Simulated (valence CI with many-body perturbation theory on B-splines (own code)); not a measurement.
# Mc50+ in brief

Level of theory: valence CI with perturbative core correlation (CI+MBPT): five valence electrons over a frozen Dirac-Fock core [Kr] 4d10 4f14, a basis of 9 s, 9 p, 8 d, 6 f, 3 g, 1 h functions for each j, with the one-electron correlation potential Σ1, the two-electron term Σ2, the three-electron term Σ3, Breit, model QED; selected CI, second order for the rest (own B-spline code, finite nucleus).

No measured spectrum was set against this ion. As an estimate, large intervals hold to a few tenths of a per cent, small ones and those within an open d or f shell to about a per cent. The list stops below the first excitations out of the core. The start configuration was taken from a lighter ion of the sequence.

Levels are named by their leading jj configuration (3d3/2^4 stands for four electrons in 3d with j = 3/2), which in mixed levels can hold well under half, so a name can repeat and another be missing.

Rates and lifetimes use the calculated energies. Strong lines usually hold to 10 to 20 %, long lifetimes can be off by a factor of two.

(1) What is the ground level?

(2) What is the ionisation energy?

(3) How well does LS coupling describe the low levels?

(4) Among levels below 3227600 cm⁻¹, which E1 lines absorb most strongly from the ground level?

(5) Where does the other parity begin?

Results:

(1) (5s^2 5p1/2^2 5p3/2) J=3/2, composition 49 % 5s2.5p3 2P° + 27 % 5s2.5p3 2D° + 23 % 5s2.5p3 4S°, g = 1.336.

(2) 2198.7 eV.

(3) Among the lowest 6 levels the leading LS term, summed over configurations, holds 64 % on average. For single configurations the figures are 64 % in LS and 100 % in jj coupling. Terms mix most in the J = 5/2 level at 1928800 cm⁻¹, where the leading one holds 36 %.

(4) to (5s^2 5p1/2^2 5d5/2) J=5/2 at 5.185 nm, f = 0.606; to (5s^2 5p1/2^2 5d3/2) J=3/2 at 6.887 nm, f = 0.0472.

(5) At (5s^2 5p1/2^2 5d3/2) J=3/2, 1452100 cm⁻¹.

Run time: the run behind this took 86 s of wall time on one thread of Arm Neoverse V2. The host was shared with other jobs, which can slow a run.
